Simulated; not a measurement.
`CC(Cl)[CH2][AlH2]` + `CC#N` → `N#C[CH2][AlH2]` + `CC(C)Cl` at 400 K and 1 bar (formal exchange of groups at the Al–C bond).

Gas-phase electronic energies from the program, PBE0-D4/def2-TZVP geometries. CCSD(T)/CBS adds triple-zeta CCSD(T) − MP2 to the extrapolated MP2 energy (def2 sets, frozen cores). This one scheme is used for every species. Each species was taken in one conformer, which may not be the lowest.

```csv
species,CCSD(T)/CBS energy (Eh),H − E (kJ/mol),S (J/(mol·K))
`CC(Cl)[CH2][AlH2]`,-820.75766,291.1,400.9
`CC#N`,-132.59492,136.8,258.6
`N#C[CH2][AlH2]`,-375.19563,154.4,344.5
`CC(C)Cl`,-578.16231,274.6,330.0
```

H − E and S are ideal-gas, rigid-rotor, harmonic terms from PBE0-D4/def2-TZVP, for one conformer and one mirror image of each species. 1 Eh = 2625.50 kJ/mol, R = 8.31446 J/(mol·K).

**Question.** By hand: ΔE, ΔH, ΔS and ΔG.

**Answer.** ΔE = (-375.19563) + (-578.16231) − (-820.75766) − (-132.59492) = -0.00536 Eh = -14.1 kJ/mol. Δ(H − E) = 154.4 + 274.6 − 291.1 − 136.8 = 1.1, so ΔH = -13.0 kJ/mol. ΔS = 344.5 + 330.0 − 400.9 − 258.6 = 15.0 J/(mol·K). ΔG = -13.0 − 400 × (15.0)/1000 = -19.0 kJ/mol.

**Question.** By hand: the equilibrium constant, and the temperature at which ΔG would vanish if ΔH and ΔS stayed fixed.

**Answer.** log₁₀ K = −ΔG/(RT ln 10) = 2.5. ΔH and −TΔS have one sign here, so there is no such temperature.

TΔS isn't small against ΔH here. A doubt of 5 kJ/mol in ΔE shifts log₁₀ K by 0.7 here. Other conformers and mirror images would add mixing entropy, several J/(mol·K) or more a flexible species. Modes under 60 cm⁻¹, often nearly free rotors, make the harmonic entropy too high. These are equilibria of isolated gas molecules and say nothing of rates. Largest T1 diagnostic: 0.013 (customary marks: 0.02 for closed shells, 0.045 for open ones).

Wall-clock times of runs on species here (6 to 13 atoms): PBE0-D4/def2-TZVP relaxation (4 runs), 2.1 to 63 s each; PBE0-D4/def2-TZVP vibrational analysis (4 runs), 12 s to 3.4 min each. They ran on 2 to 4 threads of various Arm Neoverse and Intel Xeon processors. The hosts were shared with other jobs. The program was a development build.
